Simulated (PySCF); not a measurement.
C₄H₁₀GeO.
SMILES: `[GeH3][O]/C=C\CC`

Torsions of this conformer, `[CH3:1][CH2:2]/[CH:3]=[CH:4]\[O:5][GeH3:6]`: C1–C2–C3–C4 -120°, C3–C4–O5–Ge6 -159°.

The closed-shell ground state was solved at several levels (PySCF, density fitting, gas phase). One conformer (not necessarily the lowest) at the GFN2-xTB geometry, without solvent, vibrations or thermal averaging. The calculation is non-relativistic and has no spin–orbit coupling, an omission that weighs most on germanium.

```csv
level,basis functions,total energy (Eh),HOMO (eV),LUMO (eV),gap (eV),dipole (D)
PBE0/pcSseg-1,176,-2309.8631,-6.33,0.30,6.63,1.48
CAM-B3LYP/def2-SVPD,221,-2310.2306,-7.67,0.83,8.50,1.43
```

(1) What might B3LYP/pcJ-1 (pcSseg-1 on Ge) (276 basis functions) give for the same quantities?

(2) Over all these levels, which gives the widest orbital gap and which the narrowest?

(3) How far do the dipole and the HOMO energy spread over the levels?

Results:

(1) Total energy -2310.5036 Eh, HOMO -6.10 eV, LUMO 0.07 eV, gap 6.17 eV, dipole 1.47 D.

(2) CAM-B3LYP/def2-SVPD (range-separated hybrid) has the widest, 8.50 eV, and B3LYP/pcJ-1 (pcSseg-1 on Ge) (global hybrid, 20 % exact exchange) the narrowest, 6.17 eV. Functional and basis both differ between the two, so the spread mixes both effects.

(3) The dipole runs from 1.43 to 1.48 D (mean 1.46 D) and the HOMO from -7.67 to -6.10 eV.

Timing: 3 timed runs behind this (inputs of 16 atoms) needed 52 s to 2.1 min of wall time each, on one thread of Arm Neoverse N1 or Intel Xeon at 2.7 GHz. For example: PBE0/pcSseg-1 NMR shielding, 52 s; TDDFT CAM-B3LYP/def2-SVPD, 82 s. The times give a sense of scale, and aren't a controlled comparison. The hosts were shared with other jobs.
